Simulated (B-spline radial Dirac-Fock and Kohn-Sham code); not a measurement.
**Photoelectron lines of Cm²⁺ at Cr Kα (5414.7 eV)**

System: curium as Cm²⁺, 1s2 2s2 2p6 3s2 3p6 3d10 4s2 4p6 4d10 4f14 5s2 5p6 5d10 5f8 6s2 6p6.

Method: a relativistic central-field model (Hartree-Slater potential of the initial state, Latter tail, multipole expansion of the photon field, Dirac-Fock thresholds). Computed with a radial B-spline solver. The asymmetry parameter β is from the dipole term alone. Kinetic energies are from the vacuum level. Open shells are spread statistically over j, without multiplet splitting.

| subshell | electrons | binding (eV) | kinetic (eV) | σ (kb) | β |
| --- | --- | --- | --- | --- | --- |
| 3p3/2 | 4 | 4864.2 | 550.5 | 53.8 | 0.91 |
| 3d3/2 | 4 | 4244.5 | 1170.2 | 82.2 | 0.85 |
| 3d5/2 | 6 | 4029.5 | 1385.2 | ? | ? |
| 4s | 2 | 1709.0 | 3705.7 | 4.91 | 1.71 |
| 4p1/2 | 2 | 1526.4 | 3888.3 | 6.38 | 1.65 |
| 4p3/2 | 4 | 1230.9 | 4183.8 | 15.0 | 1.64 |
| 4d3/2 | 4 | 941.8 | 4472.9 | 15.1 | 1.39 |
| 4d5/2 | 6 | 888.3 | 4526.4 | 20.1 | 1.36 |
| 4f5/2 | 6 | 505.8 | 4908.9 | 6.25 | 1.03 |
| 4f7/2 | 8 | 491.8 | 4922.9 | 7.64 | 1.00 |
| 5s | 2 | 407.0 | 5007.7 | 1.43 | 1.74 |
| 5p1/2 | 2 | 332.1 | 5082.6 | 1.72 | 1.72 |
| 5p3/2 | 4 | 259.9 | 5154.8 | 3.74 | 1.70 |
| 5d3/2 | 4 | 147.7 | 5267.0 | 3.00 | 1.45 |
| 5d5/2 | 6 | 136.8 | 5277.9 | 3.95 | 1.39 |
| 5f5/2 | 3.43 | 20.87 | 5393.8 | 0.382 | 1.03 |
| 5f7/2 | 4.57 | 19.53 | 5395.2 | 0.454 | 0.99 |
| 6s | 2 | 74.60 | 5340.1 | 0.294 | 1.74 |
| 6p1/2 | 2 | 50.75 | 5364.0 | 0.297 | 1.73 |
| 6p3/2 | 4 | 38.80 | 5375.9 | 0.573 | 1.71 |

Q: What are σ and β for 3d5/2?

A: σ = 110 kb, the largest of all subshells and 33 % of the total, and β = 1.05.
